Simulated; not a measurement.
The actinium ion Ac8+, 81 electrons, occupied as [Hg] 6p1. Method: Dirac Kohn-Sham, Slater X-alpha with alpha = 0.815, spin-unpolarised, spherical densities, finite nucleus; open shells are shared between the two j in proportion to 2j + 1; Fermi nuclear charge, rms radius 5.6697 fm; computed with a radial shooting solver on a logarithmic mesh with Libxc functionals.

Normalised radial functions P(r) = r R(r) (large component), r in bohr:

| r | 5d5/2 | 6s1/2 | 6p1/2 |
|---|---|---|---|
| 0.001351 | 0.0000 | 0.0778 | 0.0132 |
| 0.00156 | 0.0000 | 0.0848 | 0.0153 |
| 0.001802 | 0.0001 | 0.0920 | 0.0176 |
| 0.002081 | 0.0001 | 0.0995 | 0.0204 |
| 0.002422 | 0.0002 | 0.1073 | 0.0239 |
| 0.002797 | 0.0002 | 0.1145 | 0.0277 |
| 0.00323 | 0.0004 | 0.1212 | 0.0323 |
| 0.003731 | 0.0005 | 0.1270 | 0.0377 |
| 0.004309 | 0.0008 | 0.1316 | 0.0441 |
| 0.004976 | 0.0012 | 0.1344 | 0.0515 |
| 0.005793 | 0.0018 | 0.1348 | 0.0607 |
| 0.00669 | 0.0027 | 0.1318 | 0.0708 |
| 0.007726 | 0.0040 | 0.1249 | 0.0824 |
| 0.008923 | 0.0058 | 0.1133 | 0.0955 |
| 0.01031 | 0.0086 | 0.0962 | 0.1099 |
| 0.0119 | 0.0125 | 0.0730 | 0.1255 |
| 0.01374 | 0.0180 | 0.0434 | 0.1418 |
| 0.016 | 0.0263 | 0.0055 | 0.1587 |
| 0.01848 | 0.0374 | -0.0356 | 0.1732 |
| 0.02134 | 0.0525 | -0.0799 | 0.1845 |
| 0.02465 | 0.0728 | -0.1240 | 0.1902 |
| 0.02846 | 0.0994 | -0.1633 | 0.1877 |
| 0.03287 | 0.1335 | -0.1922 | 0.1740 |
| 0.03827 | 0.1784 | -0.2039 | 0.1443 |
| 0.0442 | 0.2292 | -0.1908 | 0.0997 |
| 0.05104 | 0.2863 | -0.1494 | 0.0391 |
| 0.05895 | 0.3461 | -0.0792 | -0.0347 |
| 0.06808 | 0.4019 | 0.0148 | -0.1149 |
| 0.07862 | 0.4440 | 0.1197 | -0.1901 |
| 0.09153 | 0.4595 | 0.2201 | -0.2474 |
| 0.1057 | 0.4325 | 0.2791 | -0.2636 |
| 0.1221 | 0.3524 | 0.2785 | -0.2286 |
| 0.141 | 0.2135 | 0.2044 | -0.1377 |
| 0.1628 | 0.0215 | 0.0612 | 0.0001 |
| 0.188 | -0.2030 | -0.1218 | 0.1585 |
| 0.2189 | -0.4345 | -0.3015 | 0.3029 |
| 0.2528 | -0.5983 | -0.3957 | 0.3702 |
| 0.292 | -0.6592 | -0.3671 | 0.3345 |
| 0.3372 | -0.5834 | -0.2037 | 0.1876 |
| 0.3894 | -0.3645 | 0.0584 | -0.0422 |
| 0.4497 | -0.0296 | 0.3396 | -0.2937 |
| 0.5194 | 0.3640 | 0.5409 | -0.4879 |
| 0.6046 | 0.7607 | 0.5748 | -0.5521 |
| 0.6983 | 1.0433 | 0.4031 | -0.4405 |
| 0.8064 | 1.1856 | 0.0667 | -0.1736 |
| 0.9314 | 1.1753 | -0.3447 | 0.1875 |
| 1.076 | 1.0368 | -0.7182 | 0.5528 |
| 1.242 | 0.8194 | -0.9584 | 0.8331 |
| 1.446 | 0.5665 | -1.0162 | 0.9694 |
| 1.67 | 0.3534 | -0.9005 | 0.9328 |
| 1.929 | 0.1933 | -0.6824 | 0.7696 |
| 2.228 | 0.0911 | -0.4413 | 0.5456 |
| 2.572 | 0.0362 | -0.2412 | 0.3299 |
| 2.971 | 0.0119 | -0.1096 | 0.1678 |
| 3.459 | 0.0029 | -0.0381 | 0.0667 |
| 3.994 | 0.0006 | -0.0110 | 0.0223 |
| 4.613 | 0.0001 | -0.0025 | 0.0059 |
| 5.327 | 0.0000 | -0.0004 | 0.0012 |

5d5/2: eigenvalue -174.70 eV, 2 radial nodes at r = 0.165, 0.455 bohr, <r> = 0.947 bohr, 90 % of the charge inside 1.37 bohr. 6s1/2: eigenvalue -128.98 eV, 5 radial nodes at r = 0.0163, 0.0667, 0.171, 0.378, 0.826 bohr, <r> = 1.47 bohr, 90 % of the charge inside 2.05 bohr. 6p1/2: eigenvalue -110.97 eV, 4 radial nodes at r = 0.0552, 0.163, 0.380, 0.867 bohr, <r> = 1.58 bohr, 90 % of the charge inside 2.22 bohr.

Time and hardware: the calculation behind this needed 0.21 s (wall time) on one thread (processor not recorded).
